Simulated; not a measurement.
Bk III, 95 electrons, occupied as [Hg] 5f9 6p5.5 7p0.5 (fractional occupations, a model configuration). Calculated with a radial shooting solver on a logarithmic mesh with Libxc functionals: Dirac Kohn-Sham, LDA (Slater exchange, Perdew-Wang correlation), spin-unpolarised, spherical densities, finite nucleus; open shells fill j = l - 1/2 first; Fermi nuclear charge, rms radius 5.82 fm (estimated from 0.836 A^(1/3) + 0.57 fm).

Normalised radial functions P(r) = r R(r) (large component), r in bohr:

```
   r/bohr * 5d5/2, o 7p1/2 (the largest magnitude, 1.29, reaches the edge; | marks zero, & curves that meet)
0.0007132                             &
0.0008369                             &
0.0009821                             &
 0.001153                             &
 0.001353                             &
 0.001587                             &
 0.001863                             &
 0.002186                             &
 0.002565                             &
  0.00301                             &
 0.003532                             &
 0.004145                             &
 0.004865                             &
 0.005709                             *o
 0.006699                             *o
 0.007861                             *o
 0.009226                             *o
  0.01083                             *o
   0.0127                             *o
  0.01491                             |&
   0.0175                             |&
  0.02053                             |&
  0.02409                             |o*
  0.02827                             |o *
  0.03318                             |o  *
  0.03894                             |o   *
  0.04569                             o      *
  0.05362                             o       *
  0.06293                            o|         *
  0.07385                           o |          *
  0.08597                           o |          *
   0.1009                           o |         *
   0.1184                            o|      *
   0.1389                             o *
    0.163                         *   |o
   0.1913                   *         | o
   0.2245               *             |  o
   0.2635              *              | o
   0.3092                *            |o
   0.3628                        *   o|
   0.4258                          o  |   *
   0.4997                         o   |              *
   0.5864                          o  |                      *
   0.6881                            o|                          *
   0.8075                             | o                       *
   0.9476                             |    o                *
    1.112                             |     o         *
    1.305                             |     o    *
    1.531                             |  o  *
    1.797                             o  *
    2.109                        o    |*
    2.475                    o        *
    2.904                  o          *
    3.408                 o           *
        4                 o           *
    4.694                   o         *
    5.508                      o      *
    6.464                         o   *
    7.585                           o *
    8.901                            o*
    10.45                             &
    12.26                             &
```

5d5/2: eigenvalue -132.36 eV, 2 radial nodes at r = 0.148, 0.398 bohr, <r> = 0.803 bohr, 90 % of the charge inside 1.17 bohr. 7p1/2: eigenvalue -12.312 eV, 5 radial nodes at r = 0.0477, 0.142, 0.326, 0.716, 1.77 bohr, <r> = 3.88 bohr, 90 % of the charge inside 5.55 bohr.

Time and hardware: the run behind this took 0.21 s of wall time on one thread (processor not recorded).
